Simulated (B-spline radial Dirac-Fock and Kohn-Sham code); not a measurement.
The computed values come from a B-spline atomic structure program: Dirac-Fock energy differences between relaxed states, corrected for Breit and QED terms. No correlation.

Question: Identify the element and charge state from the binding energies below (tabulated ground configuration; the least bound level is included).

| level | binding energy (eV) |
| --- | --- |
| K | 24368.6 |
| L1 | 3629.4 |
| L3 | 3193.2 |
| M1 | 691.7 |
| N1 | 112.1 |
| N2 | 76.51 |
| N4,5 | 18.65 |

Answer: Pd⁺: Z = 46 with 45 electrons, [Kr] 4d9. The hydrogen-like estimate √(E/Ry) = 42.3 for the K level lies 3.7 below Z (screening lowers it, relativity raises it); the outermost level, at 18.65 eV, fixes the charge.

Question: Identify the element and charge state from the binding energies below (tabulated ground configuration; the least bound level is included).

| level | binding energy (eV) |
| --- | --- |
| 1s | 111391.3 |
| 2s | 27471.2 |
| 2p | 25063.5 |

Answer: Fr⁸¹⁺: Z = 87 with 6 electrons, [He] 2s2 2p2. The hydrogen-like estimate √(E/Ry) = 90.5 for the K level lies 3.5 above Z (screening lowers it, relativity raises it); the outermost level, at 25063.5 eV, fixes the charge.

Question: An atom or ion in its tabulated ground configuration has these computed binding energies (the last is its least bound level). Which is it?

| level | binding energy (eV) |
| --- | --- |
| L3 | 11169.8 |
| M1 | 3348.3 |
| M2 | 3087.8 |
| N1 | 949.0 |
| N5 | 565.0 |
| N6 | 333.8 |
| N7 | 331.1 |

Answer: Os¹⁴⁺: Z = 76 with 62 electrons, [Kr] 4d10 4f14 5s2.
